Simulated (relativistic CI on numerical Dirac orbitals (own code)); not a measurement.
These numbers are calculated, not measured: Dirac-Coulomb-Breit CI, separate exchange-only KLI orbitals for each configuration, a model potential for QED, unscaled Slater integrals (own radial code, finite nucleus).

The strongest absorption lines from the ground level of an ion, among the configurations computed and to levels below about 8640 eV (vacuum wavelength in nm, gf): 0.22739 (0.15), 0.22843 (0.13), 0.22852 (0.11), 0.25730 (0.2), 0.25739 (0.34), 0.33883 (0.26), 0.90807 (1.8), 5.7783 (0.13).

Question: Which ion is it?
A. Md72+
B. Hs79+
C. Mc84+
D. Mc86+

Answer: D. Mc86+ has 29 electrons and the ground level 3d10 4s 2S_1/2; the strongest line goes to 3d10 4p 2P°_3/2. The pattern of lines fixes the number of electrons, and along that sequence the line energies rise steadily with the charge (about as its square where n changes within one kind of shell, about linearly where n is kept but much faster in heavy ions where fine structure, which grows about as Z⁴, sets the gap, and irregularly where shells cross), which fixes Z. Configurations outside the model, such as inner-shell arrays, can give stronger lines. At this charge energies of transitions that change n are usually good to better than 1 %, and those within a shell (Δn = 0) to a few per cent.

LS names give the leading component of a level, which can be under half, so a name can repeat, a term be missing and a line seem to break the LS rules.

The run behind this took 1.5 s of wall time on one thread (processor not recorded).
